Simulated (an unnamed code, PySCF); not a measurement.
Isomers of CHBO2. All species are isolated molecules in the gas phase. One relaxed conformer stands for each flexible species; it need not be the lowest. Strings in code marks are SMILES.

Quantity: vertical ionisation energy (energy after one electron is removed minus that of the parent at the parent's geometry), in eV. The restricted reference of `O=BC=O` and `O=C=BO` is unstable towards unrestricted orbitals.

Level 1: PBE-D3(BJ)/def2-TZVP // B3LYP-D3(BJ)/def2-TZVP (PySCF)
Level 2: frozen-core MP2/cc-pVTZ // B3LYP-D3(BJ)/def2-TZVP (unnamed code)
Level 3: minus the HOMO energy of B3LYP/6-31G* // B3LYP-D3(BJ)/def2-TZVP (PySCF)
Level 4: minus the HOMO energy of SVWN5/6-31G* // B3LYP-D3(BJ)/def2-TZVP (PySCF)

| species | level 1 | level 2 | level 3 | level 4 |
|---|---|---|---|---|
| `O=C=BO` (C–B–O–H torsion 180°) | 7.97 | 7.79 | 5.00 | 4.15 |
| `O=BC=O` | 11.04 | 11.68 | 8.00 | 6.60 |
